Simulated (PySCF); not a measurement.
Geometry (Å), X unknown:
```tsv
atom	x	y	z
X1	-0.01	-0.01	0.00
C2	-0.11	0.01	1.93
S3	-0.11	0.03	3.47
C4	1.82	-0.04	-0.64
S5	3.29	-0.04	-1.08
C6	-0.92	1.59	-0.76
O7	-1.38	2.55	-1.16
C8	-0.98	-1.61	-0.70
O9	-1.48	-2.56	-1.08
```

Total charge 0, multiplicity 1, PBE0-D3(BJ)/def2-SVP geometry.

GIAO shieldings of the other atoms, PBE0, x2c-TZVPall-2c with free s on X and pcSseg-1 elsewhere, two-component X2C with screened spin–orbit coupling, gas phase (PySCF).

```json
{"atoms": "S3/S5", "spin-free (ppm)": "88.3", "with spin–orbit (ppm)": "108.8"}
{"atoms": "O7/O9", "spin-free (ppm)": "-92.0", "with spin–orbit (ppm)": "-93.6"}
{"atoms": "C2/C4", "spin-free (ppm)": "-154.6", "with spin–orbit (ppm)": "-128.7"}
{"atoms": "C6/C8", "spin-free (ppm)": "-20.2", "with spin–orbit (ppm)": "-2.5"}
```

The difference holds spin–orbit coupling and the nuclei's own spin-dependent field terms, which count from fluorine on.

What is X, and roughly what is its own shielding with spin–orbit coupling?

Answers

X is platinum (Pt); σ = 7619 ppm at X1. The compound is Pt(CS)2(CO)2 ([O+]#[C-]->[Pt](<-[C-]#[O+])(<-[C-]#[S+])<-[C-]#[S+], C4O2PtS2).

Of two timed runs behind this (inputs of 9 atoms), the shorter needed 2 min of wall time and the longer 7.8 min, on one thread of Intel Xeon 6975P-C. The hosts were shared with other jobs, which can slow a run.
